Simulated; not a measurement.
All-electron atom: Eu I in [Kr] 4d10 4f7 5s1 5p6 6s2 7s1 (not the ground configuration). Calculated with a radial shooting solver on a logarithmic mesh with Libxc functionals: scalar-relativistic Kohn-Sham, LDA (Slater exchange, Perdew-Zunger correlation), spin-polarised, spherical densities, finite nucleus; open shells are filled with parallel spins first (spin-orbit coupling, left out, can overturn this in heavy ions); Fermi nuclear charge, rms radius 5.1115 fm.

Local quantities along the radius. ELF = 1/(1 + alpha^2) is the electron localisation function; alpha = (tau - tau_W)/tau_unif compares the Pauli kinetic energy density with that of the uniform gas (summed over spins); 4 pi r^2 rho is in e/bohr; s = |grad rho|/(2 (3 pi^2)^(1/3) rho^(4/3)) is the reduced gradient. tau is taken from the large components.

r (bohr)    ELF      alpha  4 pi r^2 rho       s
0.001307  0.999    0.02457         5.963  0.7359
0.001829  0.999    0.02628         10.14  0.6459
0.002559  0.999    0.02959         16.79  0.5876
0.003552  0.999    0.03539         26.52  0.5560
0.004971  0.998    0.04626         40.26  0.5469
0.006956  0.995    0.06756         56.96  0.5609
0.009656  0.988     0.1123         72.86  0.5986
0.01351   0.952     0.2249         82.88  0.6609
0.01891   0.781     0.5293         81.93  0.7204
0.02625   0.428      1.156         75.01  0.6611
0.03673   0.348      1.369         78.12  0.3947
0.05139   0.618     0.7862         99.01  0.2837
0.07135   0.741     0.5906         111.0  0.3975
0.09984   0.486      1.029         92.68  0.4933
0.1397    0.380      1.277         84.85  0.2619
0.1939    0.708     0.6415         97.70  0.2883
0.2714    0.596     0.8239         67.93  0.5770
0.3798    0.242      1.770         39.99  0.3091
0.5272    0.703     0.6502         47.71  0.2510
0.7377    0.607     0.8043         32.01  0.5584
1.024     0.327      1.433         14.55  0.6079
1.433     0.525     0.9504         8.533  0.6105
2.005     0.371      1.303         3.640   1.016
2.784     0.164      2.259         1.347   1.046
3.895     0.585     0.8418        0.6585   1.268
5.451     0.044      4.662        0.2143   1.841
7.567     0.629     0.7685        0.1575  0.5815
10.59     0.999    0.02619        0.1163   1.648
14.82     1.000   0.001613       0.02188   5.133
20.57     1.000  0.0001359     0.0008385   21.22

On this mesh the ELF has minima near r = 0.031, 0.12, 0.38, 1.0, 2.8, 5.5 bohr, which separate the shells, and maxima near 0.071 (0.74), 0.23 (0.74), 0.62 (0.72), 1.7 (0.53), 3.9 (0.59).

Time and hardware: the run behind this took 0.32 s of wall time on one thread of Arm Neoverse N1. The host was shared with other jobs.
